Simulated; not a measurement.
Geometry optimisation, DFT PBE-D3(BJ), scalar-relativistic, plane waves, PAW.

The input (input.yaml):

```yaml
crystal:
  lattice:
    - [7.53, 0.0, 0.0]
    - [-3.765, 6.521171, 0.0]
    - [0.0, 0.0, 12.0]
  atoms:
    - { symbol: B, position: [0.0, 0.0, 0.08333333] }
    - { symbol: "N", position: [0.22222222, 0.11111112, 0.08333333] }
    - { symbol: B, position: [1.0e-08, 0.33333335, 0.08333333] }
    - { symbol: "N", position: [0.22222223, 0.44444446, 0.08333333] }
    - { symbol: B, position: [1.0e-08, 0.6666667, 0.08333333] }
    - { symbol: "N", position: [0.22222224, 0.77777781, 0.08333333] }
    - { symbol: B, position: [0.33333333, 0.0, 0.08333333] }
    - { symbol: "N", position: [0.55555556, 0.11111112, 0.08333333] }
    - { symbol: B, position: [0.33333334, 0.33333335, 0.08333333] }
    - { symbol: "N", position: [0.55555557, 0.44444446, 0.08333333] }
    - { symbol: B, position: [0.33333335, 0.6666667, 0.08333333] }
    - { symbol: "N", position: [0.55555557, 0.77777781, 0.08333333] }
    - { symbol: B, position: [0.66666667, 0.0, 0.08333333] }
    - { symbol: "N", position: [0.88888889, 0.11111112, 0.08333333] }
    - { symbol: B, position: [0.66666667, 0.33333335, 0.08333333] }
    - { symbol: "N", position: [0.8888889, 0.44444446, 0.08333333] }
    - { symbol: B, position: [0.66666668, 0.6666667, 0.08333333] }
    - { symbol: "N", position: [0.88888891, 0.77777781, 0.08333333] }
    - { symbol: Cl, position: [0.74074075, 0.25925927, 0.22] }
    - { symbol: H, position: [0.37037037, 0.18518519, 0.1175] }
basis:
  ecutwfc: 420.0
kpoints:
  mp_grid: { grid: [2, 2, 1] }
hamiltonian:
  xc: pbe
  dispersion: d3bj
scf:
  occupations: { method: gaussian, width: 0.02 }
  lower_state_search: "off"
relax:
  f_tol: 0.03
  max_steps: 60
  adjacent_minimum: "off"
```

Launched with:

```bash
$ dft run input.yaml --threads 1 --pin off --max-ram 3072MiB --backend cpu --events-out ev --progress --plain --runs-dir out
```

**Question.** Where does it end, and by what steps?

**Answer.** The forces met the threshold. Limits of this set-up: slab without dipole correction. After 12 steps the energy has fallen by 8.808 eV; Cl19 moved furthest, 1.23 Å. The start is strongly strained (largest force component 13 eV/Å).

```tsv
step	energy less start (eV)	largest force component (eV/Å)	accepted
0	0.0000	12.990	yes
1	-3.7240	6.865	yes
2	-5.8120	2.730	yes
3	-6.7280	1.661	yes
4	-7.5405	1.630	yes
5	-8.1442	1.266	yes
6	-8.5229	0.730	yes
7	-8.7329	0.316	yes
8	-8.8012	0.432	yes
9	-8.8066	0.120	yes
10	-8.8079	0.047	yes
11	-8.8082	0.035	yes
12	-8.8084	0.009	yes
```

```xyz
20
Lattice="7.5300 0.0000 0.0000 -3.7650 6.5212 0.0000 0.0000 0.0000 12.0000" Properties=species:S:1:pos:R:3
B 0.040 -0.025 1.011
N 1.356 0.735 1.255
B -1.182 2.187 0.906
N 0.084 2.900 0.786
B -2.421 4.331 0.906
N -1.170 5.071 0.786
B 2.661 -0.026 0.900
N 3.854 0.714 0.863
B 1.349 2.245 0.900
N 2.587 2.908 0.863
B 0.090 4.351 0.748
N 1.342 5.074 0.739
B 5.099 0.000 0.822
N 6.363 0.724 0.922
B 3.838 2.168 1.303
N 5.116 2.906 0.988
B 2.591 4.343 0.822
N 3.851 5.076 0.922
Cl 3.644 2.056 3.317
H 1.487 0.810 2.290
```

The run took 110 s on 1 thread of AMD EPYC 7R43 64-Core Processor (Zen 3), on a shared host, peak memory 0.74 GiB.
